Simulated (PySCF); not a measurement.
Electric field gradients and quadrupole coupling constants

Species: C4H9N3Si.
Cartesian coordinates in Å at the GFN2-xTB level; atoms count from 1:
```
atom  x, y, z in Å
C1    -1.519    1.474    0.801
Si2   -0.887    0.208   -0.456
C3    -1.679   -1.499   -0.238
N4     0.843    0.005   -0.118
C5     1.951    0.155   -0.879
C6     3.001   -0.143   -0.047
N7     2.489   -0.456    1.161
N8     1.220   -0.367    1.114
H9    -2.592    1.616    0.714
H10   -1.304    1.141    1.813
H11   -1.044    2.442    0.667
H12   -0.919    0.698   -1.841
H13   -1.325   -2.207   -0.982
H14   -2.760   -1.446   -0.319
H15   -1.436   -1.904    0.741
H16    1.899    0.448   -1.906
H17    4.055   -0.153   -0.233
```

Field gradients from the PBE0/pcSseg-1 density (PySCF, non-relativistic), principal values in atomic units, ordered |Vxx| ≤ |Vyy| ≤ |Vzz|:

| atom | Vxx | Vyy | Vzz |
| --- | --- | --- | --- |
| N4 | -0.1280 | -0.3550 | 0.4830 |
| N7 | 0.5495 | 0.5767 | -1.1262 |
| N8 | 0.2016 | 0.8368 | -1.0385 |

Problem. Find the asymmetry η = (Vxx − Vyy)/Vzz and the couplings χ = eQV/h (234.96 MHz × Q in barn × V in au), with Q(14N) = 0.02044 b.

Solution. 
| atom | environment | nucleus | η | χzz (MHz) | χxx (MHz) | χyy (MHz) |
| --- | --- | --- | --- | --- | --- | --- |
| N4 | pyrrole-type nitrogen | 14N | 0.47 | 2.320 | -0.615 | -1.705 |
| N7 | pyridine-type nitrogen | 14N | 0.02 | -5.41 | 2.64 | 2.77 |
| N8 | pyridine-type nitrogen | 14N | 0.61 | -4.987 | 0.968 | 4.019 |

The gradient is axial or nearly so (η below 0.05) at N7. 

Problem. What is Vzz at N4 in SI units (1 au = 9.71736 × 10²¹ V/m²)?

Solution. 0.4830 au = 4.693 × 10²¹ V/m².

Problem. And the gradient at the other heavy atoms, for which no coupling is worked out here?

Solution. 
```json
{"atom": "C1", "environment": "Si-methyl carbon", "Vzz (au)": "0.023", "η": "0.79"}
{"atom": "Si2", "environment": "SiH silicon", "Vzz (au)": "0.626", "η": "0.05"}
{"atom": "C3", "environment": "Si-methyl carbon", "Vzz (au)": "0.023", "η": "0.98"}
{"atom": "C5", "environment": "aromatic CH next to a ring nitrogen", "Vzz (au)": "-0.248", "η": "0.16"}
{"atom": "C6", "environment": "aromatic CH next to a ring nitrogen", "Vzz (au)": "-0.167", "η": "0.81"}
```

Problem. What couplings would deuterons (Q(2H) = 0.00286 b) have in place of the hydrogens, at this geometry?

Solution. 
| atom | bonded to | bond length (Å) | Vzz (au) | η | χzz (kHz) |
| --- | --- | --- | --- | --- | --- |
| H9 | C1 | 1.085 | 0.3264 | 0.00 | 219 |
| H10 | C1 | 1.087 | 0.3195 | 0.01 | 215 |
| H11 | C1 | 1.086 | 0.3236 | 0.00 | 217 |
| H12 | Si2 | 1.470 | 0.1548 | 0.04 | 104 |
| H13 | C3 | 1.087 | 0.3235 | 0.00 | 217 |
| H14 | C3 | 1.085 | 0.3262 | 0.00 | 219 |
| H15 | C3 | 1.087 | 0.3192 | 0.01 | 214 |
| H16 | C5 | 1.069 | 0.3488 | 0.08 | 234 |
| H17 | C6 | 1.070 | 0.3477 | 0.07 | 234 |

Geometry: GFN2-xTB, one conformer, isolated molecule. GFN2-xTB bond lengths can be off by several hundredths of an ångström, more for odd bonds, and the gradients follow them. A larger basis could move these couplings by a tenth or more.

The PBE0/pcSseg-1 NMR shielding run behind this (17 atoms in its input) took 78 s (wall time) on one thread (processor not recorded).
